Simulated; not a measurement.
Results of a calculation; reference values are marked as such.
Ionisation of neutral plutonium, [Rn] 5f6 7s2, to Pu+, [Rn] 5f6 7s1, under several functionals. Dirac Kohn-Sham, spin-unpolarised, spherical densities, point nucleus; open shells fill j = l - 1/2 first; a radial shooting solver on a logarithmic mesh with Libxc functionals.

functional                                      E(Pu) (hartree)  Exc (hartree)  IE (eV)  -e(HOMO) (eV)  <r> HOMO (bohr)  IE error (eV)
HCTH/407                                            -29707.2220      -514.0884    6.250          2.532            1.403         +0.225
exchange-only LDA                                   -29667.3450      -473.5138    5.680          1.056            1.453         -0.346
PBEsol                                              -29684.9438      -491.2782    6.339          2.097            1.433         +0.313
LDA (Slater exchange, Perdew-Wang correlation)      -29677.3734      -483.6494    6.549          2.230            1.433         +0.523
exchange-only B88                                   -29688.3408      -494.6895    5.728          1.137            1.451         -0.298
B86b exchange with PBE correlation                  -29693.9769      -500.3915    6.337          2.079            1.433         +0.311

NIST Atomic Spectra Database: 6.026 eV (measured). Closest: HCTH/407. The Delta-SCF values span 0.87 eV, the total energies 39.88 hartree. The highest occupied level is 5f5/2. Spin polarisation and multiplet splitting are left out, so open shells lie too high by an amount that depends on their filling.

Beside tabulated values, note that spin-unpolarised runs miss the spin-polarisation part of the exchange energy of open shells.

Run times: 12 timed runs behind this needed 0.28 to 0.31 s of wall time each (median 0.3 s), on one thread (processor not recorded).
